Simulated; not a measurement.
OsO4 was relaxed with PBE0-D4 (def2-SVP) in these states: charge +1 doublet, neutral singlet. The geometries follow in no particular order.

In the def2 sets Os takes a core potential; there is no spin–orbit coupling.

A:

```tsv
atom	x (Å)	y (Å)	z (Å)
Os1	0.0000	0.0000	0.0000
O2	-0.5332	1.1358	-1.1359
O3	-0.3129	-1.5613	-0.5737
O4	-0.8178	0.2381	1.4626
O5	1.6639	0.1874	0.2469
```

B:

| atom | x (Å) | y (Å) | z (Å) |
| --- | --- | --- | --- |
| Os1 | -0.0592 | -0.0252 | 0.0370 |
| O2 | -0.3392 | -1.6290 | 0.3976 |
| O3 | 0.1836 | 0.2142 | -1.6851 |
| O4 | 1.5058 | 0.5041 | 0.6306 |
| O5 | -1.2910 | 0.9358 | 0.6200 |

Problem. Judge from the bond lengths which geometry belongs to which state (an estimate).

Solution. A is the neutral singlet (Os1–O4 1.693 Å, Os1–O3 1.693 Å, Os1–O2 1.693 Å); B is the charge +1 doublet (Os1–O4 1.756 Å, Os1–O3 1.756 Å, Os1–O2 1.668 Å).

The restricted singlet is unstable towards broken spin symmetry in Hartree–Fock (as tested in another run); at PBE0-D4/def2-SVP this wasn't settled. At PBE0-D4/def2-SVP the relaxed charge 1 doublet is spin-contaminated (final ⟨S²⟩ up to 0.91, 0.75 for a pure state).

Timing: of two timed runs behind this (PBE0-D4/def2-SVP relaxation; inputs of 5 atoms), the shorter needed 8 s of wall time and the longer 27 s, on 2 threads of Arm Neoverse V2. Launch command: `dft run in.yaml --threads 2 --pin off --events-out ev --progress --plain --max-ram 4352MiB`. The hosts were shared, and the program was a development build.
